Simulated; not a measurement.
Trial structure: C3H9O2Si (intended: SMILES CO[Si](C)OC), torsions set: C1-O2-Si3-C4 = 90 deg, C4-Si3-O5-C6 = 0 deg.

```xyz
15

C     -1.1005    -1.3423    -1.5035
O      0.2674    -1.2932    -1.2686
Si     1.1550    -0.1856    -0.4356
C      1.2664    -0.7242     1.3982
O      0.3678     1.2120    -0.6592
C     -0.2297     2.0617     0.2888
H     -1.4409    -0.4541    -2.0434
H     -1.3039    -2.2283    -2.1050
H     -1.6546    -1.4099    -0.5641
H      0.2757    -0.7063     1.8521
H      1.6592    -1.7347     1.4832
H      1.9098    -0.0704     1.9789
H      0.2429     3.0435     0.2218
H     -0.1221     1.6739     1.3013
H     -1.2925     2.1581     0.0552
```
Charge 0, spin multiplicity 2.

Where does a relaxation with B3LYP (VWN5)/def2-TZVP, unrestricted take it?

After 29 energy evaluations the energy has fallen by 5.41 kcal/mol and the intended bonds are there. The end point (C1): minimum. The set torsions now read 169, 73°.

Final geometry:
```xyz
15

C     -1.1093    -1.5002    -1.8315
O     -0.1641    -1.5006    -0.7719
Si     0.6283    -0.1935    -0.1626
C      1.4599    -0.7930     1.4152
O     -0.5246     0.9583     0.1379
C     -0.3041     2.3078     0.5112
H     -0.6479    -1.1854    -2.7727
H     -1.4811    -2.5186    -1.9488
H     -1.9489    -0.8367    -1.6102
H      0.7005    -1.1820     2.1000
H      2.1708    -1.5899     1.1918
H      1.9980     0.0182     1.9087
H      0.4041     2.8017    -0.1616
H      0.0765     2.3800     1.5351
H     -1.2581     2.8341     0.4595
```

At the end point <S²> = 0.75. Bonds are judged by distance (1.2 times the sum of covalent radii, 1.32 for bridging hydrogen, 1.5 where pieces are held stiffly; atoms across a flat four-ring of two O, N, S or halogen bridges, and doubly bridged s-block atoms, are not joined).
